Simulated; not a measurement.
Program: an electronic-structure code. Geometries: PBE0-D4/def2-TZVP. ΔE: electronic, gas phase. CCSD(T)/CBS is the MP2 limit (def2-TZVPP, def2-QZVPP) plus CCSD(T) − MP2 in def2-TZVPP, frozen cores. Each species was taken in one conformer, which may not be the lowest.

Reaction (substitution at a C–C bond): `C/C=N\[SiH2]C` + `S=CS` → `CSC=S` + `C=N[SiH2]C`

```json
{"level": "HF/def2-SVP", "ΔE (kJ/mol)": "35.6"}
{"level": "SCS-MP2/def2-TZVPP", "ΔE (kJ/mol)": "20.9"}
```

(1) What does CCSD(T)/CBS give? (An estimate is asked.)

Largest T1 diagnostic among the species: 0.018.

Answers

(1) The program gave: +21.5 kJ/mol. The listed levels differ from it by 14.1, -0.6 kJ/mol.

From BLYP to BHLYP (50 % exact exchange), in def2-TZVPP and without D4, ΔE moves by +3.7 kJ/mol. Leaving LDA and LC-ωPBE aside and taking each functional with its dispersion term where it has one, the values, not all of them listed here, spread over 4.2 kJ/mol, from revPBE-D4 to CAM-B3LYP-D4. LDA lies +9.7 kJ/mol from PBE without D4. At CCSD(T), def2-SVP lies +13.5 kJ/mol from the extrapolated value and def2-TZVPP +1.9 kJ/mol.

CCSD(T)/CBS has its own doubt, a few kJ/mol and more with outer-core shells, so smaller differences from it don't rank the levels.

Wall times of runs on species here (5 to 14 atoms): revPBE-D4/def2-TZVPP single point (4 runs), 1.1 to 2.6 s each; PBE0-D4/def2-TZVP vibrational analysis (4 runs), 35 s to 3.8 min each. They ran on 2 to 4 threads of Arm Neoverse V1 (where recorded). Some hosts were shared with other jobs. The program was a development build.
